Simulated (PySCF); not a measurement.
Trends in electronic spectra. The calculation used TDDFT wB97X-D/def2-SVPD, vertical, gas phase, core orbitals frozen in the response (PySCF). Geometries: PBE0-D3(BJ)/def2-SVP; one conformer of each isolated species. Triplets are in the Tamm–Dancoff approximation.

**Question.** Rank by computed lowest singlet excitation energy, lowest first.
A. `C#C[Si]1(C=C)CC=CC1`
B. `C#C[SiH2]OC`
C. `[SiH3]Cc1ccc2c(c1)C2`
D. `[BH3-][S+](C)C`
E. `[BH3-][NH2+]c1ccccc1F`

**Answer.** C (5.07 eV), E (5.40 eV), B (5.88 eV), A (6.06 eV), D (7.08 eV).

```tsv
SMILES	S1 (eV)	α (au)	HOMO (eV)	T1 (eV)	first f ≥ 0.01 (nm)	S1 mainly
[SiH3]Cc1ccc2c(c1)C2	5.07	118.9	-8.28	4.01	244	H→L (76%)
[BH3-][NH2+]c1ccccc1F	5.40	95.6	-9.42	–	230	H→L (47%)
C#C[SiH2]OC	5.88	64.1	-10.12	4.97	160	H→L (59%)
C#C[Si]1(C=C)CC=CC1	6.06	114.5	-8.88	4.32	197	H-3→L+1 (28%)
[BH3-][S+](C)C	7.08	66.4	-9.71	6.49	175	H→L+1 (68%)
```

H and L stand for HOMO and LUMO; a dash means that no computed state gives the value.

Mean S1 by what the SMILES shows (count): a double or triple bond but no aromatic ring 5.97 eV (2); an aromatic ring 5.24 eV (2).

- `[SiH3]Cc1ccc2c(c1)C2`: Löwdin shares by element: HOMO carbon 61% or more (atoms not listed hold the other 39%); LUMO carbon 61% or more (atoms not listed hold the other 39%).
- `[BH3-][NH2+]c1ccccc1F`: Löwdin shares by element: HOMO carbon 59% or more (atoms not listed hold the other 41%); LUMO carbon 70% or more (atoms not listed hold the other 30%).
- `C#C[SiH2]OC`: Löwdin shares by element: HOMO carbon 51% or more, oxygen 16%, silicon 11% (atoms not listed hold the other 22%); LUMO carbon 50% or more, silicon 23%, oxygen 7% (atoms not listed hold the other 20%).
- `C#C[Si]1(C=C)CC=CC1`: Löwdin shares by element: HOMO carbon 83% or more (atoms not listed hold the other 17%); LUMO carbon 62% or more, silicon 10% (atoms not listed hold the other 28%).
- `[BH3-][S+](C)C`: Löwdin shares by element: HOMO sulfur 35%, boron 27%, hydrogen 22% or more (atoms not listed hold the other 17%); LUMO sulfur 38%, carbon 20%, boron 11% (atoms not listed hold the other 31%).

Run times: 5 timed runs behind this (TDDFT wB97X-D/def2-SVPD; inputs of 11 to 19 atoms) took 69 s to 7.6 min of wall time each (median 2.7 min), on one thread of various AMD EPYC and Arm Neoverse processors (where recorded). Some hosts were shared with other jobs.
